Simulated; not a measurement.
Reactions of ClH6NOSi2, SMILES `N[SiH](Cl)O[SiH3]`.

Gas-phase electronic energies from the program, PBE0-D4/def2-TZVP geometries. CBS: MP2 limit from def2 TZ/QZ plus the TZ coupled-cluster correction, frozen cores. This one scheme is used for every species. DFT in def2-TZVPP. Elements past krypton have def2 core potentials. For As, In outer-core shells are correlated without core-valence functions, which leaves a few kJ/mol of doubt a bond. Scalar relativity is left out up to krypton. Each species was taken in one conformer, which may not be the lowest.

| reaction | B2PLYP (kJ/mol) | CCSD(T)/CBS(def2) (kJ/mol) |
| --- | --- | --- |
| `N[SiH](Cl)O[SiH3]` + BH₃ → `B[SiH](Cl)O[SiH3]` + NH₃ | 91 | 90 |
| `N[SiH](Cl)O[SiH3]` + H₂S → `[SiH3]O[SiH](S)Cl` + NH₃ | 10 | 7 |
| `N[SiH](Cl)O[SiH3]` + `C=O` → `O=C[SiH](Cl)O[SiH3]` + NH₃ | 85 | 83 |
| `N[SiH](Cl)O[SiH3]` + `COB(C)O` → `COB(C)O[SiH3]` + `N[SiH](O)Cl` | 15 | 15 |
| `N[SiH](Cl)O[SiH3]` + CH₃OH → `CO[SiH](N)O[SiH3]` + HCl | -7 | -6 |
| `N[SiH](Cl)O[SiH3]` + `O[AsH2]` → `[SiH3]O[AsH2]` + `N[SiH](O)Cl` | 9 | 10 |
| `N[SiH](Cl)O[SiH3]` + `N[SiH2]N[SiH](N)F` → `N[Si@H](F)N[Si@@H](N)Cl` + `N[SiH2]O[SiH3]` | -1 | 1 |
| `N[SiH](Cl)O[SiH3]` + HCl → `N[SiH](Cl)Cl` + `O[SiH3]` | 28 | 29 |
| `N[SiH](Cl)O[SiH3]` + H₂S → `N[SiH](S)Cl` + `O[SiH3]` | 66 | 65 |
| `N[SiH](Cl)O[SiH3]` + `[F][In]([SH])[O][SiH3]` → `N[SiH](S)Cl` + `[F][In]([O][SiH3])[O][SiH3]` | 129 | 121 |

Largest T1 diagnostic: 0.016, for `[F][In]([O][SiH3])[O][SiH3]`.

Wall-clock times of runs on species here (2 to 15 atoms): PBE0-D4/def2-TZVPP single point (24 runs), 0.2 to 17 s each on 2 to 4 threads, plus one NVIDIA H100 GPU for 6 of the runs; PBE0-D4/def2-TZVP vibrational analysis (18 runs), 1.5 s to 4.4 min each on 2 to 4 threads, plus one NVIDIA H100 GPU for one of the runs. They ran on various AMD EPYC and Arm Neoverse processors (where recorded). Some hosts and some GPUs were shared, so the times are rough. The program was a development build.
